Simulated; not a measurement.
Reactions of C2H4FNOSi (`CO[SiH](F)C#N`).

Program: an electronic-structure code. Geometries: PBE0-D4/def2-TZVP. ΔE: electronic, gas phase. CCSD(T)/CBS is the MP2 limit (def2-TZVPP, def2-QZVPP) plus CCSD(T) − MP2 in def2-TZVPP, frozen cores. This one scheme is used for every species. Elements past krypton have def2 core potentials. For In outer-core shells are correlated without core-valence functions, which leaves a few kJ/mol of doubt a bond. One conformer a species, not always the lowest.

Problem. Order these by ΔE at CCSD(T)/CBS, lowest first. (Best estimate.)
A. `CO[SiH](F)C#N` + H–F → `N#C[SiH](F)F` + CH₃OH
B. `CO[SiH](F)C#N` → `C#N` + `CO[Si]F`
C. `CO[SiH](F)C#N` + CH₃OH → `CO[SiH](C#N)OC` + H–F
D. `CO[SiH](F)C#N` + CH₄ → `C[SiH](F)C#N` + CH₃OH
E. `CO[SiH](F)C#N` → `N#COC(F)[SiH3]`
F. `CO[SiH](F)C#N` + `C=CN=C` → `C=C[SiH](F)OC` + `C=NC#N`
G. `CO[SiH](F)C#N` + `[OH][InH][F]` → `N#C[O][InH][F]` + `CO[SiH2]F`
H. `CO[SiH](F)C#N` + H₂ → `CO[SiH2]F` + `C#N`

Solution. A (-5.4 kcal/mol), H (+5.8 kcal/mol), C (+9.7 kcal/mol), F (+12.9 kcal/mol), G (+23.9 kcal/mol), D (+26.9 kcal/mol), B (+42.4 kcal/mol), E (+110.3 kcal/mol).

Largest T1 diagnostic: 0.017, for `N#C[O][InH][F]`.

Wall times of runs on species here: PBE0-D4/def2-TZVP vibrational analysis (13 runs), 0.15 s to 3.3 min each. They ran on 2 to 4 threads of Arm Neoverse V1 or Arm Neoverse V2 (where recorded). Some shared hosts; development build.
